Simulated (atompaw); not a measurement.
# C (Z = 6): PAW (atompaw) pseudisation with PBEsol, non-relativistic reference atom.

```
Element                 : C
Generator               : atompaw 4.2.0.5
Type                    : PAW
Functional              : PBEsol
Relativity              : non-relativistic
Frozen core             : [He]
Valence charge          : 4
Reference configuration : 2s2 2p2
Partial waves           : 2s (bound): rc 1.65 bohr; 2s channel at 1.25 Ry: rc 0.95 bohr; 2p (bound): rc 1.65 bohr; 2p channel at 4.05 Ry: rc 1.65 bohr
Local potential         : bessel scheme, radius 1.50 bohr
Core correction         : smooth core density matched at 1.30 bohr
Augmentation charge     : sinc compensation charge, radius 1.50 bohr; PAW radius 1.65 bohr; waves and projectors: custom rrkj vanderbiltortho
```

All-electron outer shells of the reference configuration (PBEsol, non-relativistic, ld1.x):

```csv
shell,level (eV),outermost node (bohr),outermost maximum (bohr)
2s,-13.64,0.38,1.22
2p,-5.24,–,1.20
```

What the tests gave:

| Property | Result |
| --- | --- |
| Cutoffs needed | 21 Ry and 30 Ry (the cutoffs (Ry, on a coarse ladder) from which the occupation-weighted sum of valence levels, in a spherical-Bessel basis at the reference potential, stays within 10 and 1 mRy of its value at 400 Ry) |
| Ghost test | no extra level below or beside the all-electron valence levels (s, p, d, f tested) (spherical-Bessel basis up to 400 Ry, 20 bohr box) |
| Lowest eigenvalue of the overlap operator | 0.39 (p channel) |
| Overlap eigenvalues printed by atompaw (projector basis) | 0.00667, 0.257, 9.79, 7.97e+04 |
| Share of each valence orbital outside the PAW sphere | 2s 39 %, 2p 47 % |

Generation and tests took about 0.23 s on one core of a shared server CPU.
